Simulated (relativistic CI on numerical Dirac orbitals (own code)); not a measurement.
**Calculated levels, Rf98+**

Method of calculation: Dirac-Coulomb-Breit CI, orbitals from a KLI potential per configuration, a model potential for QED, unscaled Slater integrals (own radial code, finite nucleus).

CI space (outside the closed core 1s2): 2s2 2p2, 2s 2p3, 2p4, 2s2 2p 3s, 2s2 2p 3p, 2s2 2p 3d, 2p3 3s, 2p3 3p, 2p3 3d, 2s 2p2 3s, 2s 2p2 3p, 2s2 2p 4s, 2s 2p2 3d, 2s2 2p 4p, 2s2 2p 4d, 2s2 2p 4f. Levels of other configurations are missing.

The lowest level is 2s2 2p2 3P_0, with 67 % of that term; Hund's rules for 2s2 2p2 give 3P with J = 0, in agreement.

| No. | Configuration | Term | J | E (10³ cm⁻¹) | % | Next component (%) | Lifetime (s) |
| --- | --- | --- | --- | --- | --- | --- | --- |
| 1 | 2s2 2p2 | 3P | 0 | 0 | 67 | 33 1S |  |
| 2 | 2s2 2p2 | 3P | 1 | 60268 | 100 |  | 4.49e-13 |
| 3 | 2s2 2p2 | 1D | 2 | 60371 | 66 | 34 3P | 1.77e-11 |
| 4 | 2s 2p3(2P°) | 3P° | 2 | 64650 | 50 | 23 5S° | 1.13e-11 |
| 5 | 2s 2p3(2P°) | 1P° | 1 | 65836 | 33 | 29 3D° | 1.99e-15 |
| 6 | 2s2 2p2 | 3P | 2 | 121354 | 66 | 33 1D | 1.38e-13 |
| 7 | 2s2 2p2 | 1S | 0 | 122218 | 67 | 33 3P | 1.33e-13 |
| 8 | 2s 2p3(4S°) | 5S° | 2 | 124698 | 51 | 45 3D° | 7.90e-15 |
| 9 | 2s 2p3(2D°) | 3D° | 3 | 125038 | 100 |  | 8.38e-15 |
| 10 | 2s 2p3(2P°) | 3P° | 0 | 126109 | 100 |  | 2.58e-15 |
| 11 | 2s 2p3(4S°) | 3S° | 1 | 126387 | 54 | 44 3D° | 1.31e-15 |
| 12 | 2s 2p3(2D°) | 1D° | 2 | 126387 | 74 | 21 3D° | 1.32e-15 |
| 13 | 2s 2p3(2P°) | 3P° | 1 | 126450 | 65 | 33 1P° | 2.46e-15 |
| 14 | 2p4 | 3P | 2 | 131021 | 67 | 33 1D | 1.35e-15 |
| 15 | 2p4 | 1S | 0 | 131899 | 66 | 34 3P | 1.29e-15 |
| 16 | 2s 2p3(2P°) | 3P° | 2 | 186646 | 50 | 21 5S° | 2.63e-15 |
| 17 | 2s 2p3(2P°) | 1P° | 1 | 187826 | 34 | 27 3D° | 1.10e-15 |
| 18 | 2p4 | 3P | 1 | 191775 | 100 |  | 8.76e-16 |
| 19 | 2p4 | 1D | 2 | 191879 | 67 | 33 3P | 8.86e-16 |
| 20 | 2s2 2p 3s | 3P° | 0 | 198181 | 100 |  | 6.69e-16 |
| 21 | 2s2 2p 3s | 3P° | 1 | 198202 | 67 | 33 1P° | 5.80e-16 |
| 22 | 2s2 2p 3p | 3D | 1 | 199365 | 74 | 22 1P | 4.12e-14 |
| 23 | 2s2 2p 3p | 3P | 0 | 200188 | 66 | 33 1S | 2.10e-14 |
| 24 | 2s 2p2(3P)<4P> 3s | 5P | 1 | 202334 | 38 | 33 3S | 6.66e-16 |
| 25 | 2s 2p2(3P)<4P> 3s | 3P | 0 | 202957 | 66 | 32 1S | 6.94e-16 |
| 26 | 2s 2p2(1S)<2S> 3p | 3P° | 1 | 203667 | 33 | 19 5D° | 3.74e-16 |
| 27 | 2s 2p2(1S)<2S> 3p | 3P° | 0 | 203715 | 54 | 38 5D° | 3.40e-14 |
| 28 | 2s2 2p 3p | 3D | 2 | 217526 | 51 | 33 1D | 1.16e-14 |
| 29 | 2s2 2p 3p | 3P | 1 | 217547 | 50 | 30 3S | 1.31e-14 |
| 30 | 2s2 2p 3d | 3F° | 2 | 218291 | 75 | 20 1D° | 9.00e-16 |
| 31 | 2s2 2p 3d | 3D° | 1 | 218518 | 50 | 33 1P° | 9.75e-17 |
| 32 | 2s 2p2(1S)<2S> 3p | 3P° | 2 | 221679 | 37 | 17 5P° | 3.34e-15 |
| 33 | 2s 2p2(3P)<4P> 3p | 3D° | 1 | 221808 | 28 | 27 3P° | 6.46e-16 |
| 34 | 2s2 2p 3d | 3F° | 3 | 222345 | 45 | 33 1F° | 1.59e-16 |
| 35 | 2s2 2p 3d | 3P° | 2 | 222357 | 46 | 34 3D° | 1.63e-16 |
| 36 | 2s 2p2(1S)<2S> 3d | 3D | 1 | 222486 | 49 | 32 5F | 9.38e-16 |
| 37 | 2s 2p2(1S)<2S> 3d | 3D | 2 | 222510 | 30 | 17 3F | 8.24e-16 |
| 38 | 2s 2p2(1S)<2S> 3d | 3D | 3 | 226422 | 40 | 15 5D | 1.59e-16 |
| 39 | 2s 2p2(1S)<2S> 3d | 3D | 2 | 226611 | 27 | 24 3F | 1.56e-16 |
| 40 | 2p4 | 3P | 0 | 253494 | 66 | 34 1S | 6.57e-16 |
| 41 | 2s2 2p 3s | 3P° | 2 | 259555 | 99 | 1 2p3 3s 3P° | 9.32e-16 |
| 42 | 2s2 2p 3s | 1P° | 1 | 259680 | 66 | 33 3P° | 4.82e-16 |
| 43 | 2s2 2p 3p | 3D | 2 | 261050 | 48 | 33 1D | 1.84e-14 |
| 44 | 2s2 2p 3p | 3P | 1 | 261058 | 49 | 28 3S | 1.68e-14 |
| 45 | 2s 2p2(3P)<4P> 3s | 5P | 2 | 262449 | 83 | 8 3P | 1.11e-15 |

Energies count from the lowest computed level; ° marks odd parity; lifetimes are radiative, by E1, M1, E2, M2 decay to levels of this space only. Percentages are summed over parent terms; the parents shown are those of the largest component, closed shells are left out there, and <> holds an intermediate term.

The mean weight of the leading LS term, summed over parents, in these 45 levels is 60 %, and that of the leading jj configuration (from the same eigenvectors) 99 %, so jj coupling describes them better and the LS labels are nominal.

At this charge energies of transitions that change n are usually good to better than 1 %, and those within a shell (Δn = 0) to a few per cent.

LS names give the leading component of a level, which can be under half, so a name can repeat, a term be missing and a line seem to break the LS rules.

The calculation behind this needed 2 s (wall time) on one thread (processor not recorded).
